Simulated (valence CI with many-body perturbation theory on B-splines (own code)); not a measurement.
**Valence orbitals of Mc⁴⁹⁺**

Computed by relativistic CI+MBPT: six valence electrons over a frozen Dirac-Fock core [Kr] 4d10 4f14, radial functions for each j: 9 s, 9 p, 8 d, 6 f, 3 g, 1 h, with the one-electron correlation potential Σ1, the two-electron term Σ2, the three-electron term Σ3, Breit, model QED; selected CI, second order for the rest, scaled by the run's own slope (own B-spline code, finite nucleus).

The last digits are not significant, and no measured levels were compared; by estimate large intervals hold to a few tenths of a per cent, small ones and those within an open d or f shell to about a per cent. The list stops below the first excitations out of the core. The start configuration was taken from a lighter ion of the sequence.

These are the spectroscopic orbitals of the CI (the correlating ones are not listed), shaped by the core and the other valence electrons. h is the expectation value of the core's Dirac-Fock operator, without the valence repulsion; Σ1 is computed up to l = 3 at one energy for each symmetry, that of its lowest orbital but kept below the first core excitation, so for empty shells it is not the orbital's own correlation shift; Breit and QED include the response of the core, and the two lowest orbitals of each symmetry also the frequency dependence of Breit exchange, which makes a step in that column.

| Orbital | h (hartree) | Σ1 (cm⁻¹) | Breit (cm⁻¹) | QED (cm⁻¹) | ⟨r⟩ (bohr) |
| --- | --- | --- | --- | --- | --- |
| 5s1/2 | -105.2 | -29155 | 30244 | 20419 | 0.4054 |
| 6s1/2 | -65.296 | -10260 | 13928 | 9622 | 0.6571 |
| 7s1/2 | -44.594 | -4975 | 7412 | 5252 | 0.9704 |
| 8s1/2 | -32.414 | -2861 | 4502 | 3208 | 1.342 |
| 5p1/2 | -100.77 | -30437 | 45774 | 4993 | 0.4070 |
| 6p1/2 | -62.99 | -10700 | 21199 | 2349 | 0.6664 |
| 7p1/2 | -43.258 | -5270 | 11260 | 1304 | 0.9851 |
| 8p1/2 | -31.572 | -3055 | 6908 | 804 | 1.363 |
| 5p3/2 | -88.297 | -19861 | 17330 | 4831 | 0.4688 |
| 6p3/2 | -56.8 | -7936 | 8522 | 2409 | 0.7429 |
| 7p3/2 | -39.707 | -4146 | 5833 | 1384 | 1.076 |
| 8p3/2 | -29.342 | -2483 | 3660 | 871 | 1.469 |
| 5d3/2 | -81.587 | -18810 | 15306 | -487 | 0.4744 |
| 6d3/2 | -53.223 | -7887 | 7696 | -227 | 0.7615 |
| 7d3/2 | -37.586 | -4265 | 4510 | -127 | 1.106 |
| 5d5/2 | -79.507 | -16950 | 10295 | 260 | 0.4890 |
| 6d5/2 | -52.144 | -7247 | 5178 | 147 | 0.7788 |
| 7d5/2 | -36.949 | -3945 | 3124 | 91.4 | 1.126 |
| 5f5/2 | -71.415 | -16014 | 6024 | -807 | 0.4916 |
| 6f5/2 | -47.925 | -7000 | 3235 | -424 | 0.7966 |
| 5f7/2 | -70.809 | -15078 | 3373 | -426 | 0.4973 |
| 6f7/2 | -47.598 | -6568 | 1725 | -222 | 0.8031 |
| 5g7/2 | -63.15 |  | 1924 | -252 | 0.4813 |
| 5g9/2 | -63.024 |  | 452 | -128 | 0.4835 |

Among the shells of the start configuration 5s2 5p4, Σ1 is largest in size for 5p1/2, where it is 0.14 % of h.

Lowest root of each symmetry, sizes in configuration state functions:

| J | Parity | Roots | Reference | Variational | Second order | Change by selected CI (cm⁻¹) | Change by second order (cm⁻¹) |
| --- | --- | --- | --- | --- | --- | --- | --- |
| 0 | even | 3 | 19 | 19188 | 681787 | -20191 | -14 |
| 1 | even | 2 | 37 | 38897 | 1592933 | -16521 | -42 |
| 2 | even | 4 | 56 | 59998 | 2886919 | -16790 | -31 |
| 3 | even | 1 | 45 | 40642 | 1910193 | -27156 | -93 |
| 4 | even | 1 | 35 | 45287 | 1941380 | -27830 | -98 |
| 0 | odd | 2 | 19 | 22131 | 445431 | -23732 | -17 |
| 1 | odd | 3 | 51 | 58115 | 1640610 | -24358 | -36 |
| 2 | odd | 3 | 66 | 58023 | 2238914 | -23923 | -84 |
| 3 | odd | 3 | 66 | 53678 | 3015065 | -25032 | -132 |
| 4 | odd | 2 | 56 | 51931 | 3024809 | -24143 | -103 |

The calculation behind this took 9.2 min (wall time) on one thread of Intel Xeon at 2.3 GHz. The host was shared with other jobs, which can slow a run.
